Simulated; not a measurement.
cis-HfF2(guanMe)2 (C10H24F2HfN6). Charge 0, multiplicity 3. Geometry r2SCAN-D4/def2-SVP, that of the neutral singlet.

```xyz
43

Hf    0.236    1.826   -0.317
F    -1.047    3.271   -0.567
F     1.842    2.911   -0.507
N    -1.089    0.170   -1.104
C    -1.896   -0.862   -0.498
C    -0.313   -0.050   -2.171
N    -0.570   -1.016   -3.117
C    -1.924   -1.375   -3.483
C     0.494   -1.698   -3.823
N     0.749    0.775   -2.210
C     1.424    1.161   -3.430
H    -1.536   -1.879   -0.745
H    -2.963   -0.807   -0.786
H    -1.862   -0.748    0.600
H    -2.628   -0.651   -3.054
H    -2.030   -1.342   -4.583
H    -2.205   -2.391   -3.144
H     1.450   -1.524   -3.315
H     0.588   -1.375   -4.878
H     0.298   -2.786   -3.818
H     1.800    2.190   -3.319
H     2.302    0.529   -3.660
H     0.752    1.135   -4.307
N    -0.443    1.621    1.792
C    -0.959    2.540    2.783
C     0.384    0.599    2.076
N     0.435   -0.030    3.299
C    -0.734   -0.161    4.142
C     1.675   -0.563    3.824
N     1.149    0.258    1.033
C     1.658   -1.079    0.839
H    -0.280    2.644    3.650
H    -1.954    2.251    3.167
H    -1.077    3.532    2.321
H    -1.638    0.060    3.561
H    -0.809   -1.203    4.505
H    -0.706    0.505    5.025
H     2.516   -0.215    3.212
H     1.688   -1.670    3.854
H     1.828   -0.193    4.855
H     1.610   -1.331   -0.235
H     2.716   -1.191    1.142
H     1.070   -1.838    1.392
```

In the def2 sets Hf takes a core potential; there is no spin–orbit coupling. Single mean-field runs in def2-TZVP are fitted with def2-universal-jkfit. At PBE0-D4/def2-TZVP a singlet of charge 0 lies 4.33 eV below the triplet at the same geometry.

Task: Estimate the α-spin orbital energies around the gap (eV) with PBE-D4/def2-TZVP, r2SCAN-D4/def2-TZVP, PBE0-D4/def2-TZVP.

Result: 
```json
{"orbital": "HOMO−5", "PBE-D4/def2-TZVP": "-6.69", "r2SCAN-D4/def2-TZVP": "-7.01", "PBE0-D4/def2-TZVP": "-8.18"}
{"orbital": "HOMO−4", "PBE-D4/def2-TZVP": "-5.83", "r2SCAN-D4/def2-TZVP": "-6.42", "PBE0-D4/def2-TZVP": "-7.87"}
{"orbital": "HOMO−3", "PBE-D4/def2-TZVP": "-5.57", "r2SCAN-D4/def2-TZVP": "-5.84", "PBE0-D4/def2-TZVP": "-6.90"}
{"orbital": "HOMO−2", "PBE-D4/def2-TZVP": "-5.55", "r2SCAN-D4/def2-TZVP": "-5.78", "PBE0-D4/def2-TZVP": "-6.83"}
{"orbital": "HOMO−1", "PBE-D4/def2-TZVP": "-5.48", "r2SCAN-D4/def2-TZVP": "-5.54", "PBE0-D4/def2-TZVP": "-6.26"}
{"orbital": "HOMO", "PBE-D4/def2-TZVP": "-0.97", "r2SCAN-D4/def2-TZVP": "-1.00", "PBE0-D4/def2-TZVP": "-1.78"}
{"orbital": "LUMO", "PBE-D4/def2-TZVP": "-0.55", "r2SCAN-D4/def2-TZVP": "-0.48", "PBE0-D4/def2-TZVP": "0.20"}
{"orbital": "LUMO+1", "PBE-D4/def2-TZVP": "-0.37", "r2SCAN-D4/def2-TZVP": "0.13", "PBE0-D4/def2-TZVP": "0.39"}
{"orbital": "LUMO+2", "PBE-D4/def2-TZVP": "-0.05", "r2SCAN-D4/def2-TZVP": "0.34", "PBE0-D4/def2-TZVP": "0.69"}
{"orbital": "LUMO+3", "PBE-D4/def2-TZVP": "0.17", "r2SCAN-D4/def2-TZVP": "0.47", "PBE0-D4/def2-TZVP": "0.94"}
{"orbital": "LUMO+4", "PBE-D4/def2-TZVP": "0.53", "r2SCAN-D4/def2-TZVP": "0.92", "PBE0-D4/def2-TZVP": "1.30"}
{"orbital": "LUMO+5", "PBE-D4/def2-TZVP": "0.60", "r2SCAN-D4/def2-TZVP": "1.08", "PBE0-D4/def2-TZVP": "1.40"}
{"orbital": "β HOMO", "PBE-D4/def2-TZVP": "-5.20", "r2SCAN-D4/def2-TZVP": "-5.26", "PBE0-D4/def2-TZVP": "-6.09"}
{"orbital": "β LUMO", "PBE-D4/def2-TZVP": "-4.86", "r2SCAN-D4/def2-TZVP": "-4.82", "PBE0-D4/def2-TZVP": "-4.03"}
```

Wall time of the runs with 43 atoms in the input: PBE-D4/def2-TZVP single point, 15 s; PBE0-D4/def2-TZVP single point, 16 s; r2SCAN-D4/def2-TZVP single point, 19 s. They ran on one NVIDIA H100 GPU, with 2 threads of AMD EPYC 7R13. Launch command: `dft run in.yaml --threads 2 --pin off --events-out ev --progress --plain --max-ram 32768MiB --backend cuda --devices 0, --max-vram 18GiB`. The times give a sense of scale, and aren't a controlled comparison. The hosts and some GPUs were shared, so the times are rough. The program was a development build.
